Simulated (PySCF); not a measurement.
Computed IR spectrum (relative IR intensity) of a molecule C3H5FO2. Geometry optimised at PBE0-D3(BJ)/def2-SVP. One conformer was computed; it need not be the lowest. Method: PBE0-D3(BJ)/def2-SVP (PySCF). Frequencies are harmonic and unscaled.

```tsv
ν (cm⁻¹)	relative intensity
249	2.1
569	22
657	33
764	20
832	4.2
1070	8.0
1141	8.8
1194	31
1217	70
1323	2.0
1355	7.7
1388	10
1439	23
1459	11
1479	12
1899	100
3060	5.3
3076	2.7
3178	2.7
3799	33
```

Q: Pick the molecule that these values belong to.
A) C[C@H](F)C(=O)O
B) O[C@@H]1[C@H](O)[C@@H]1F
C) CC1(F)OCO1

A: A, C[C@H](F)C(=O)O
